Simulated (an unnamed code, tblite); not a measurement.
Cost and result up the ladder for W(NH)2(OSiMe3)2 (C6H20N2O2Si2W) (33 atoms). The state is a singlet with charge 0. Geometry: PBE-D4/def2-SVP.

Cartesian coordinates in Å:
```
W -0.1264 -1.4702 -0.0009
N -1.2711 -0.9717 1.2657
H -1.9507 -1.1981 1.9968
N -0.0614 -3.2324 -0.1244
H -0.2302 -4.2262 0.0335
O 1.5922 -0.8136 0.4886
Si 2.3283 0.0059 1.7952
C 1.3524 1.5869 2.1088
C 4.0972 0.3656 1.2640
C 2.2639 -1.1400 3.2893
H 1.7562 2.1519 2.9744
H 0.2915 1.3385 2.3187
H 1.3780 2.2531 1.2216
H 4.1145 1.0015 0.3552
H 4.6543 0.8957 2.0642
H 4.6375 -0.5748 1.0329
H 1.2101 -1.3747 3.5465
H 2.7848 -2.0958 3.0755
H 2.7404 -0.6785 4.1791
O -0.7409 -0.7563 -1.6561
Si -1.9517 0.3146 -2.2102
C -1.7263 1.9510 -1.3023
C -3.6222 -0.4570 -1.8100
C -1.6882 0.5002 -4.0635
H -0.7257 2.3842 -1.5080
H -1.8143 1.7936 -0.2072
H -2.4905 2.6962 -1.6062
H -3.7123 -0.6194 -0.7162
H -4.4605 0.1944 -2.1332
H -3.7336 -1.4391 -2.3129
H -0.6808 0.9105 -4.2801
H -1.7736 -0.4812 -4.5724
H -2.4408 1.1852 -4.5067
```

The unnamed code on 2 threads of AMD EPYC 7R13 on a shared host and a share (18 GiB) of an NVIDIA H100 80GB HBM3; xTB runs through tblite. Times are rough, summed over both states, and most runs start from the orbitals of an earlier one. PBE0-D4/def2-TZVP serves as the yardstick here, not as an exact answer. The other state is a triplet.

In the def2 sets W takes a core potential; there is no spin–orbit coupling. The xTB rows come from tblite. Single mean-field runs in def2-TZVP are fitted with def2-universal-jkfit.

xTB has no spin-polarisation term.

| level | functions | wall time | vertical triplet (eV) | difference from PBE0-D4/def2-TZVP (eV) |
| --- | --- | --- | --- | --- |
| GFN1-xTB | 107 | – | 4.34 | 0.15 |
| GFN2-xTB | 87 | – | 3.63 | -0.56 |
| PBE-D4/def2-TZVP (with forces) | 544 | 15 s | 4.28 | 0.09 |
| PBE0-D4/def2-TZVP (with forces) | 544 | 18 s | 4.19 | 0.00 |
| r2SCAN-D4/def2-TZVP | 544 | 20 s | 4.25 | 0.06 |
